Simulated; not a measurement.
Reactions of C$_{2}$H$_{9}$FN$_{2}$Si (`CC[Si](N)(N)F`).

Isolated molecules relaxed with PBE0-D4/def2-TZVP; ΔE leaves out vibrations. CCSD(T)/CBS is the MP2 limit (def2-TZVPP, def2-QZVPP) plus CCSD(T) − MP2 in def2-TZVPP, frozen cores. Functionals use def2-TZVPP. def2 core potentials past Kr. For Ga, Ge, In, Mg outer-core shells are correlated without core-valence functions, which leaves a few kJ/mol of doubt a bond. Scalar relativity is left out up to krypton. One conformer a species, not always the lowest.

```tsv
reaction	B2PLYP (kJ/mol)	r2SCAN-D4 (kJ/mol)	CCSD(T)/CBS(def2) (kJ/mol)
`CC[Si](N)(N)F` + `[OH][MgH]` → `C[CH2][Mg][OH]` + `N[SiH](N)F`	25	36	27
`CC[Si](N)(N)F` + `C=[N][GeH3]` → `C=N[Si](N)(N)F` + `C[CH2][GeH3]`	-39	-38	-40
`CC[Si](N)(N)F` + `SB(Cl)Cl` → `N[Si](N)(F)Cl` + `CCB(S)Cl`	-41	-41	-43
`CC[Si](N)(N)F` + `C=CC(=O)O` → `C=C[Si](N)(N)F` + `CCC(=O)O`	-4	-2	-5
`CC[Si](N)(N)F` + `[CH3][In]([F])[Cl]` → `CC[Si](N)(N)Cl` + `[CH3][In]([F])[F]`	104	100	101
`CC[Si](N)(N)F` + `C[NH][GaH][CH3]` → `CC[N](C)[GaH][CH3]` + `N[SiH](N)F`	57	60	56
```

Largest T1 diagnostic: 0.016, for `[CH3][In]([F])[F]`.

Wall times of runs on species here: PBE0-D4/def2-TZVP vibrational analysis (13 runs), 4.2 s to 2.8 min each. They ran on 2 to 4 threads of various AMD EPYC, Arm Neoverse and Intel Xeon processors (where recorded). Some shared hosts; development build.
